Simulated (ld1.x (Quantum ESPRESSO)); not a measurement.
The numbers below are computed, except where a source is named.
Hardness and transferability of assorted potentials

Generated with ld1.x 7.5 (TM, RRKJ, ultrasoft, PAW), atompaw 4.2 or ONCVPSP 4.0.1. The cutoff is in Ry: for ld1.x and atompaw files where the sum of valence levels is converged to 10 mRy in a Bessel basis, for ONCV files where the hardest occupied wave has 1 mHa per electron of residual kinetic energy. The error is the largest all-electron minus pseudo excitation energy over each file’s own test configurations (ionisations up to +4, promotions, holes and added fractions of an electron), all of which were solved. The labels leave out finer settings (local radius, basis sizes, second energies), which also bear on the numbers. Spin-polarised tests are not counted. The rows are a selection from randomly drawn settings: files with unsolved tests, undetermined cutoffs or missed reference levels are left out.

| element | potential | cutoff (Ry) | largest error (meV) | bound ghosts |
| --- | --- | --- | --- | --- |
| O | ultrasoft, PBEsol, scalar-relativistic, rc 0.80/1.45 (sp), local smoothed, core correction yes, reference 2s1 2p5 | 40 | +206 | none |
| O | RRKJ, PBE, scalar-relativistic, rc 0.85/1.00/0.90 (spd), local p, core correction no, reference 2s2 2p2.5 | 120 | +544 | none |
| Ru | TM, LDA (PZ), scalar-relativistic, rc 1.45/1.80/1.85 (spd), local d, core correction yes, reference 4s2 4p6 4d6 5s0 5p0 | 70 | +294 | none |
| In | TM semilocal, PBE, scalar-relativistic, rc 1.55/1.90/1.35/1.70 (spdf), local s, core correction no, reference 4d10 5s1 5p2 | 90 | +97 | none |
| Dy | TM, Wu–Cohen, scalar-relativistic, rc 2.10/2.55/2.20 (spd), local p, core correction no, reference 5s2 5p6 5d1 6s0 6p0 | 21 | +548 | none |
| Ta | PAW, PBE, scalar-relativistic, rc 3.30/2.05/3.10 (spd), local smoothed, core correction yes, reference 5p6 5d3.5 6s1.5 6p0 | 21 | +30 | none |
| Am | TM, PBE, scalar-relativistic, rc 2.50/2.30/2.90 (spd), local s, core correction no, reference 6s2 6p6 6d0 7s0 7p0 | 25 | +4808 | none |

(1) Fill in the row for Pt: ultrasoft, PBE, scalar-relativistic, rc 2.50/3.10/1.75 (spd), local smoothed, core correction yes, reference 5d9 6s0 6p0.

Results:

(1) cutoff 35 Ry, largest error -219 meV, bound ghosts: none.

Time and hardware: 8 timed runs behind this took 0.85 to 3.3 s of wall time each (median 1.9 s), on one thread (processor not recorded).
